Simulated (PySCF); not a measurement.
Al2F4H2, neutral, multiplicity 1.

```xyz
8

Al     0.0000     0.0000     1.2694
Al     0.0000     0.0000    -1.2694
H      1.1712     0.0000     0.0000
F      0.0000     1.4561     2.0517
F      0.0000    -1.4561     2.0517
H     -1.1712     0.0000     0.0000
F      0.0000     1.4561    -2.0517
F      0.0000    -1.4561    -2.0517
```

Geometry: B3LYP-D3(BJ)/def2-SVP. The isomer is the one that the SMILES or the coordinates give; other isomers of the formula were not compared.

Method: B3LYP/pcSseg-1 (PySCF). Non-relativistic, no solvent.

Question: Give the absolute GIAO shielding of each atom: isotropic value and principal components (ppm). (An estimate is asked for; the answer gives what the named calculation found.)

Answer: 
```tsv
atom	σ(iso)	σ11	σ22	σ33	span
Al1	515.6	446.1	471.9	628.7	182.5
Al2	515.6	446.1	471.9	628.7	182.5
H3	27.2	23.7	28.8	29.1	5.4
F4	377.5	301.8	366.9	463.7	161.9
F5	377.5	301.8	366.9	463.7	161.9
H6	27.2	23.7	28.8	29.1	5.4
F7	377.5	301.8	366.9	463.7	161.9
F8	377.5	301.8	366.9	463.7	161.9
```
